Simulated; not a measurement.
Reaction (redistribution): `[OH][Mg][Cl]` + `[Br][Al]1[CH2][CH2]1` → `[OH][Mg][Br]` + `[Cl][Al]1[CH2][CH2]1`

Computed with an electronic-structure code on PBE0-D4/def2-TZVP structures; ΔE is electronic, products minus reactants. CBS: MP2 limit from def2 TZ/QZ plus the TZ coupled-cluster correction, frozen cores. For Br, Mg outer-core shells are correlated without core-valence functions, which leaves a few kJ/mol of doubt a bond. Scalar relativity is left out up to krypton. One conformer a species, not always the lowest.

```tsv
level	ΔE (kJ/mol)
HF/def2-TZVPP	-11.4
SCS-MP2/def2-QZVPP	-6.0
```

What does CCSD(T)/CBS give? (Best estimate.)

Computed: -6.6 kJ/mol. The listed levels differ from it by -4.8, 0.6 kJ/mol.

Largest T1 diagnostic among the species: 0.010.

Leaving LDA and LC-ωPBE aside and taking each functional with its dispersion term where it has one, the values, not all of them listed here, spread over 2.8 kJ/mol, from BHLYP-D4 to PBE-D4. In def2-TZVPP, CCSD(T) changes the Hartree–Fock value by +5.2 kJ/mol (the triples alone add +0.4 kJ/mol) and MP2 changes it by +5.8 kJ/mol.

CCSD(T)/CBS has its own doubt, a few kJ/mol and more with outer-core shells, so smaller differences from it don't rank the levels.

Wall-clock times of runs on species here (4 to 8 atoms): PBE-D4/def2-TZVPP single point (4 runs), 0.6 to 4.4 s each; PBE0-D4/def2-TZVP vibrational analysis (4 runs), 8.5 s to 2.8 min each. They ran on 2 to 4 threads of Arm Neoverse V1 or Intel Xeon Platinum 8259CL (where recorded). Some hosts were shared, and the program was a development build.
